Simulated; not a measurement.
System: 4-fluoro-3-methyl-2H-oxete, C$_{4}$H$_{5}$FO, charge 0, multiplicity 1. SMILES: CC1=C(F)OC1
Coordinates optimised at B3LYP-D3(BJ)/def2-TZVP:
```
C
C 1 1.3303
F 2 1.3136 1 138.47
O 2 1.3630 3 119.13 1 -180.00
C 1 1.4797 2 139.49 3 0.00
H 5 1.0904 1 110.34 2 0.00
H 5 1.0939 6 107.69 1 122.30
H 5 1.0939 6 107.69 7 115.40
C 4 1.4931 2 84.48 3 180.00
H 9 1.0891 4 109.25 2 -118.60
H 9 1.0891 10 111.98 4 121.16
```
Charge 0, spin multiplicity 1.

Property: vertical triplet-singlet gap (E(triplet) - E(singlet); each state is the SCF solution reached for its spin), in eV. Valence correlation only, unless marked. Open shells are spin-unrestricted. Spin-orbit coupling is left out. No relativistic terms. 

```tsv
level	program	vertical triplet-singlet gap (eV)
HF/aug-cc-pVDZ	unnamed code	3.88
HF/aug-cc-pVTZ	unnamed code	3.87
SVWN5/def2-TZVPD	unnamed code	4.75
PBE/def2-TZVPD	unnamed code	4.53
r2SCAN/def2-TZVPD	unnamed code	4.35
B3LYP/def2-TZVPD	unnamed code	4.52
PBE0/def2-TZVPD	unnamed code	4.47
BHLYP/def2-TZVPD	unnamed code	4.41
CAM-B3LYP/def2-TZVPD	unnamed code	4.50
wB97M-V/def2-TZVPD	unnamed code	4.73
wB97X-V/def2-TZVPD	unnamed code	4.65
B2PLYP/def2-TZVPD	unnamed code	4.71
MP2/aug-cc-pVDZ	unnamed code	5.14
RI-MP2/aug-cc-pVTZ	unnamed code	5.14
SCS-MP2/aug-cc-pVDZ	unnamed code	5.14
CCSD/aug-cc-pVDZ	unnamed code	4.76
CCSD(T)/aug-cc-pVDZ	unnamed code	4.87
```
